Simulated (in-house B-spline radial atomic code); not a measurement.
How numerical settings move a run on Mt II (Mt+), [Rn] 5f14 6d6 7s2. Computed with a B-spline radial code for spherical atoms: Dirac-Kohn-Sham LDA VWN5, spherical fractional occupations, Fermi nucleus of rms radius 6.01962 fm.

Command:
```bash
python run_scf.py task.json out
```
Settings of the sound reference run:
```
Z                109
electrons        108
configuration    [Rn] 5f14 6d6 7s2
hamiltonian      dirac
method           lda,vwn
spin_polarised   False
nucleus          fermi
rms_radius       6.01962
mass_number      277
atomic_mass      277.1535
speed_of_light   137.036
knot_spacing     0.22
spline_order     8
gauss_points     12
box_radius       35.29
max_iterations   70
damping          0.5
damped_steps     3
diis_vectors     10
tolerance        1e-08
start            Thomas-Fermi
```

Run time, properties included: 1.8 s on 1 thread of Arm Neoverse V1 (shared host).

It converges in 10 iterations to -43928.855457 hartree, with 6d5/2 at -14.587 eV. The other runs change the listed settings, some to values that make no sense; their results aren't properties of the atom or ion. Radii are in bohr (the nuclear one in fm), a minus after a letter asks for a j subshell, and «unchanged» means within 1e-8 hartree. The run stops when the residual is below 10 × tolerance × max(1, Z/10), or a noise floor if that is larger, and the energy moves by less than 1e-8 × √|E| hartree; so very loose and very tight tolerances often act alike.

```tsv
changed settings	outcome
method = hf, speed_of_light = 98.13148	converged in 11 iterations to -42084.3072 hartree, a different physical problem
box_radius = 17.64	converged in 10 iterations, energy unchanged
box_radius = 10.59	converged in 10 iterations, energy +1.38e-06 hartree from the reference, 6d5/2 level +1.2e-04 eV (the program warns: 6d5/2 reaches the box edge; 7s1/2 reaches the box edge)
knot_spacing = 0.55	converged in 10 iterations, energy +1.39e+01 hartree from the reference, 6d5/2 level -3.6e-01 eV (the program warns: 6s1/2 reaches the box edge)
diis_vectors = 2	converged in 15 iterations, energy unchanged, 6d5/2 level -7.2e-06 eV
first_knot = 9.17e-07, max_iterations = 8, damped_steps = 8	not converged after 8 iterations, last residual 1.8e-03, last energy +1.42e-05 hartree from the reference
box_radius = 3.53	converged in 10 iterations, energy +8.14e-01 hartree from the reference, 6d5/2 level +7.6e+00 eV (the program warns: 6d5/2 reaches the box edge; 6s1/2 reaches the box edge)
knot_spacing = 0.1	converged in 10 iterations, energy +9.95e-07 hartree from the reference, 6d5/2 level -5.9e-07 eV
diis_vectors = 4	converged in 10 iterations, energy unchanged, 6d5/2 level -6.2e-05 eV
knot_spacing = 0.4	converged in 10 iterations, energy +8.61e-02 hartree from the reference, 6d5/2 level -2.7e-03 eV
box_radius = 141.16	converged in 10 iterations, energy unchanged, 6d5/2 level -2.8e-07 eV
box_radius = 1.41	converged in 9 iterations, energy +1.10e+02 hartree from the reference, 6d5/2 level +2.9e+02 eV (the program warns: 6d5/2 has a positive eigenvalue: unbound, held by the box; 6s1/2 has a positive eigenvalue: unbound, held by the box)
gauss_points = 8, first_knot = 0.0275, max_iterations = 100, tolerance = 0.001	converged in 9 iterations, energy +1.72e+03 hartree from the reference, 6d5/2 level -8.5e-01 eV
electrons = 116, configuration = [Rn] 5f14 6d6 7s2 9s2 9p6, max_iterations = 100	converged in 18 iterations to -43928.0521 hartree, a different physical problem (warning: 9s1/2 has a positive eigenvalue: unbound, held by the box)
box_radius = 5.29	converged in 10 iterations, energy +3.45e-02 hartree from the reference, 6d5/2 level +7.4e-01 eV (the program warns: 6d5/2 reaches the box edge; 6p3/2 reaches the box edge)
knot_spacing = 1.4	converged in 8 iterations, energy +2.18e+03 hartree from the reference, 6d5/2 level -3.1e+01 eV (the program warns: 6d5/2 reaches the box edge; 3s1/2 reaches the box edge)
knot_spacing = 1	converged in 9 iterations, energy +1.91e+03 hartree from the reference, 6d5/2 level -2.3e+01 eV (the program warns: 6d5/2 reaches the box edge; 3s1/2 reaches the box edge)
spline_order = 3, first_knot = 9.17e-05, max_iterations = 60	converged in 10 iterations, energy +1.77e+00 hartree from the reference, 6d5/2 level -2.5e-02 eV
knot_spacing = 0.1, max_iterations = 100, damped_steps = 0	converged in 9 iterations, energy +9.95e-07 hartree from the reference, 6d5/2 level +2.7e-05 eV
```

What happens with diis_vectors = 1?

Not converged after 70 iterations, last residual 4.0e+00, last energy +8.71e+02 hartree from the reference.

What happens with knot_spacing = 0.3?

Converged in 10 iterations, energy +5.62e-04 hartree from the reference, 6d5/2 level -3.0e-05 eV.

What happens with diis_vectors = 0?

Converged in 18 iterations, energy unchanged, 6d5/2 level +2.1e-05 eV.

What happens with box_radius = 2.12?

Converged in 9 iterations, energy +1.49e+01 hartree from the reference, 6d5/2 level +6.2e+01 eV (the program warns: 6d5/2 has a positive eigenvalue: unbound, held by the box; 6d3/2 has a positive eigenvalue: unbound, held by the box).
